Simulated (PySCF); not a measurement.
Predicted microwave data (PySCF, PBE0-D3(BJ)/def2-SVP geometry optimisation, gas phase) for one isomer of C10H16:

```
Rotational constants : A = 2215, B = 929.0, C = 743.9 MHz
Dipole components    : |μa| = 0.28 D, |μb| = 0.27 D, |μc| = 0.05 D
Inertial defect      : -92.85 u·Å²
κ                    : -0.75
```

Question: Which structure is it? (One computed conformer of each.)
A. `[CH2:1]=[CH:2][C@:3]12[CH2:4][CH2:5][C@:6]([CH2:7][CH3:8])([CH2:9]1)[CH2:10]2` with C1–C2–C3–C4 -121°, C5–C6–C7–C8 63°
B. `CC1=CC[C@@H]2C[C@H]1C2(C)C` (alpha-pinene)
C. `[CH2:1]=[CH:2][C@@H:3]1[CH2:4][CH2:5][CH2:6][C:7]2([CH2:8][CH2:9]2)[CH2:10]1` with C1–C2–C3–C4 -118°, C2–C3–C4–C5 -179°, C3–C4–C5–C6 56°, C4–C5–C6–C7 -54°, C5–C6–C7–C8 -159°

Answer: C. It is C=C[C@@H]1CCCC2(CC2)C1, an asymmetric top, point group C1. The candidates at the same level (rigid rotor, commonest isotopes):

```json
{"SMILES": "C=C[C@@H]1CCCC2(CC2)C1", "A (MHz)": "2215", "B (MHz)": "929.0", "C (MHz)": "743.9", "μa (D)": "0.28", "μb (D)": "0.27", "μc (D)": "0.05", "Δ (u·Å²)": "-92.85", "point group": "C1", "rotor": "asymmetric top"}
{"SMILES": "CC1=CC[C@@H]2C[C@H]1C2(C)C", "A (MHz)": "1950", "B (MHz)": "1235", "C (MHz)": "1134", "μa (D)": "0.07", "μb (D)": "0.18", "μc (D)": "0.03", "Δ (u·Å²)": "-222.67", "point group": "C1", "rotor": "asymmetric top"}
{"SMILES": "C=C[C@]12CC[C@](CC)(C1)C2", "A (MHz)": "2767", "B (MHz)": "867.4", "C (MHz)": "795.7", "μa (D)": "0.44", "μb (D)": "0.12", "μc (D)": "0.11", "Δ (u·Å²)": "-130.10", "point group": "C1", "rotor": "near-prolate asymmetric top"}
```

`CC1=CC[C@@H]2C[C@H]1C2(C)C` has C 52 % too high; `C=C[C@]12CC[C@](CC)(C1)C2` has A 25 % too high. No structure here is proved a minimum.

Time and hardware: 3 timed runs behind this (PBE0-D3(BJ)/def2-SVP geometry optimisation; inputs of 26 atoms) took 2.1 to 4.2 min of wall time each, on one thread of Arm Neoverse V2 (where recorded). Some hosts were shared with other jobs, which can slow a run.
